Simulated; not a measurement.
Values are calculated unless marked as measured or tabulated.
Hs III, configuration [Rn] 5f14 6d5 7s1. Level of theory: non-relativistic Kohn-Sham, exchange-only B88, spin-polarised, spherical densities, point nucleus; open shells are filled with parallel spins first (spin-orbit coupling, left out, can overturn this in heavy ions); relativity is left out, which matters for an element this heavy (a radial shooting solver on a logarithmic mesh with Libxc functionals).

Unscreened Slater integrals over Kohn-Sham orbitals (hartree). They are taken over the spin-up orbitals.

integral      value
F0(7s,7s)   0.29629
F0(7s,6d)   0.34749
G2(7s,6d)  0.070272
F0(7s,6p)   0.36255
G1(7s,6p)  0.026263
F0(7s,5f)   0.38221
G3(7s,5f)  0.013290
F0(6d,6d)   0.49287
F2(6d,6d)   0.26432
F4(6d,6d)   0.17740
F0(6d,6p)   0.55212
F2(6d,6p)   0.28349
G1(6d,6p)   0.34014
G3(6d,6p)   0.21350
F0(6d,5f)   0.61722
F2(6d,5f)   0.17664
F4(6d,5f)  0.086205
G1(6d,5f)  0.057146
G3(6d,5f)  0.052175
G5(6d,5f)  0.042265
F0(6p,6p)   0.64622
F2(6p,6p)   0.35582
F0(6p,5f)   0.77280
F2(6p,5f)   0.28454
G2(6p,5f)   0.11612
G4(6p,5f)  0.095650
F0(5f,5f)    1.1811
F2(5f,5f)   0.60191
F4(5f,5f)   0.40083
F6(5f,5f)   0.29768

Derived for the open shells (J is the average intra-shell exchange parameter used in DFT+U). 6d: Racah B = F2/49 - 5 F4/441 = 0.003383 hartree, C = 35 F4/441 = 0.01408 hartree, C/B = 4.16, F4/F2 = 0.671, J = (F2 + F4)/14 = 0.03155 hartree.

The run behind this took 0.51 s (wall time) on one thread (processor not recorded).
